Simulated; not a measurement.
Mulliken charges of C₂H₅NOSe (`CNC(O)=[Se]`) from ωB97M-V/def2-TZVPP (PBE0-D4/def2-TZVP geometry).

```tsv
atom	x (Å)	y (Å)	z (Å)	charge (e)
C1	-1.132	0.303	-0.702	-0.217
N2	-0.082	-0.409	-0.015	-0.135
C3	0.971	0.193	0.549	0.182
O4	1.855	-0.611	1.148	-0.195
Se5	1.239	1.971	0.537	-0.279
H6	-0.725	0.869	-1.542	0.149
H7	-1.858	-0.425	-1.065	0.101
H8	-1.622	1.009	-0.028	0.149
H9	-0.164	-1.412	0.037	0.087
H10	1.601	-1.541	1.085	0.157
```

Question: By hand: the dipole of these point charges (1 e Å = 4.8032 D).

Answer: Σ q r = (-0.574, -0.534, -0.287) e Å, of length 0.835 e Å = 4.01 D.

Question: How does the dipole of the full density compare? (Best estimate.)

Answer: Computed: (-0.614, -1.130, -0.254) e Å, 6.30 D; the point charges give 0.64 times that, at 20° from its direction.

Point charges leave out the atoms' own dipoles, such as those of lone pairs, and Mulliken's split depends on the basis, so the two needn't agree.

Wall times of runs on this molecule (10 atoms): PBE0-D4/def2-TZVPP single point, 3.6 s; B97M-V/def2-TZVPP single point, 12 s; PBE0-D4/def2-TZVP relaxation, 25 s; PBE0-D4/def2-TZVP vibrational analysis, 2.8 min. They ran on 4 threads (processor not recorded). The program was a development build.
